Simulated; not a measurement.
Input (B97M-V/def2-TZVPD):

Input:
```yaml
crystal:
  periodic: [false, false, false]
  atoms:
    - {symbol: C, position_ang: [-2.12477353, 0.72416843, 0.34069924]}
    - {symbol: C, position_ang: [-0.87312851, -0.05030134, -0.02551556]}
    - {symbol: C, position_ang: [0.27149085, 0.08131416, 0.97883508]}
    - {symbol: C, position_ang: [1.63644587, -0.20901108, 0.39466978]}
    - {symbol: Cl, position_ang: [2.04733866, 1.42714919, -0.62413567]}
    - {symbol: Cl, position_ang: [-1.35772038, -1.82082242, -0.25003808]}
    - {symbol: H, position_ang: [-1.88027002, 1.78909478, 0.37696025]}
    - {symbol: H, position_ang: [-2.92118613, 0.56984701, -0.38934388]}
    - {symbol: H, position_ang: [-2.49334869, 0.42485607, 1.32479228]}
    - {symbol: H, position_ang: [-0.50849688, 0.23583798, -1.00884687]}
    - {symbol: H, position_ang: [0.10304407, -0.63264981, 1.79619893]}
    - {symbol: H, position_ang: [0.15459147, 1.09331469, 1.42055666]}
    - {symbol: H, position_ang: [2.36194704, -0.06487666, 1.20850526]}
basis:
  gaussian:
    orbitals: def2-TZVPD
hamiltonian:
  xc: {name: B97M-V}
total_charge: -1
output: {forces: true}
```

Output:

```
Functional definition: B97M-V
integrals: 0.36 GiB planned
1613 factors; their error is unknown
0.50 GiB of the device are held for the grids
1.78 GiB of device memory are held for the factors and their scratch space
mean field: 2.25 GiB planned
mean field evaluation 1: about -29294.6651 eV, gradient 5.7e1 eV
mean field evaluation 2: about -29244.2081 eV, gradient 1.2e2 eV
mean field evaluation 4: about -29303.0209 eV, gradient 7.8e0 eV
mean field evaluation 8: about -29303.2385 eV, gradient 1.4e-1 eV
mean field evaluation 16: about -29303.1965 eV, gradient 9.6e-3 eV
mean field -29303.19651438 eV, -1076.8726094837 hartree, gradient 8.6e-5 eV, S^2 0.000000; 0 other end points of the search recorded, 0 dependent functions left out
the calculation of the forces begins
reference -29303.19661725 eV, -1076.8726132640 hartree; 33, 33 occupied and 270, 270 virtual orbitals, 1613 factors
Total energy: -29303.19661725 eV, -1076.8726132640 hartree
Atom 0 at    -2.124774     0.724168     0.340699 Å, force     0.134432    -0.125045    -0.049225 eV/Å
Atom 1 at    -0.873129    -0.050301    -0.025516 Å, force    -0.040222     0.039570     0.127898 eV/Å
Atom 2 at     0.271491     0.081314     0.978835 Å, force     0.017197    -0.099337    -0.198227 eV/Å
Atom 3 at     1.636446    -0.209011     0.394670 Å, force    -0.174882     0.134250    -0.011622 eV/Å
Atom 4 at     2.047339     1.427149    -0.624136 Å, force    -0.065561    -0.161452     0.121020 eV/Å
Atom 5 at    -1.357720    -1.820822    -0.250038 Å, force     0.083051     0.272426     0.059975 eV/Å
Atom 6 at    -1.880270     1.789095     0.376960 Å, force    -0.019060    -0.128810     0.001510 eV/Å
Atom 7 at    -2.921186     0.569847    -0.389344 Å, force     0.093256     0.014519     0.093538 eV/Å
Atom 8 at    -2.493349     0.424856     1.324792 Å, force     0.042531     0.033358    -0.105107 eV/Å
Atom 9 at    -0.508497     0.235838    -1.008847 Å, force    -0.026143    -0.026020     0.053462 eV/Å
Atom 10 at     0.103044    -0.632650     1.796199 Å, force     0.013180     0.052113    -0.056489 eV/Å
Atom 11 at     0.154591     1.093315     1.420557 Å, force    -0.012480    -0.026705    -0.023818 eV/Å
Atom 12 at     2.361947    -0.064877     1.208505 Å, force    -0.045299     0.021132    -0.012915 eV/Å
Dipole moment:    -1.185140     0.105107     0.294834 e Å
```

It need not be the lowest isomer of its formula. Whether it binds its extra electron was not tested at this geometry.
